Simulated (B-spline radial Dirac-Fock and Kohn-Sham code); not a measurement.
## Core and valence levels of Np⁷⁴⁺

System: neptunium as Np⁷⁴⁺, [Ar] 3d1; nuclear rms radius 5.7436 fm (A = 237).

Calculated with an atomic code on a B-spline grid, using Dirac-Fock (average of configuration) total-energy differences with a finite nucleus, the Breit interaction including its frequency dependence, and self-energy and vacuum-polarisation corrections. Electron correlation is not included. Energies are counted from the vacuum level.

All terms are in eV, carry their sign (relaxation lowers the binding energy) and add up to the binding energy; ⟨r⟩ is the mean radius of the orbital in the initial state.

```
subshell  −ε (Koopmans)  relaxation    Gaunt  retardation  self-energy  vacuum polarisation  binding energy  ⟨r⟩ (bohr)
      1s       125881.0      -43.25  -554.42        53.91      -357.23                90.60        125070.6       0.013
      2s        28752.7      -10.42   -67.65         5.08       -59.95                14.64         28634.4       0.055
   2p1/2        27979.4      -14.08  -109.14         8.74        -5.93                 1.82         27860.8       0.045
   2p3/2        23874.2      -10.31   -67.11        15.46        -5.91                -0.38         23805.9       0.055
      3s        11214.5       -1.37   -16.68         1.67       -15.86                 3.84         11186.1       0.137
   3p1/2        10896.9       -1.78   -26.86         2.47        -2.20                 0.57         10869.1       0.128
   3p3/2         9815.9       -1.27   -17.03         4.55        -2.01                -0.10          9800.0       0.144
      3d         9328.2       -1.70    -9.14         1.88         0.30                -0.12          9319.4       0.127
```

For the deepest level, K (1s), the Breit terms make up -0.400 % of the binding energy, QED -0.213 % and orbital relaxation -0.035 %.

Spin-orbit splittings: 2p 4054.8 eV, 3p 1069.1 eV.

Going to the tabulated ground configuration of the next ion removes an electron from M4,5 (3d), computed at 9319.4 eV. NIST lists 9450 ± 90 eV as the ionisation energy of this species (theoretical), +130.61 eV from the computed value. Where a p, d or f shell is open in either ion the computed value averages over both j values and all terms, while the table refers to the lowest levels; that difference holds spin-orbit splitting (largest in heavy or highly charged ions), term energies where several electrons share open shells, and correlation, and it can reach 10 % or more.
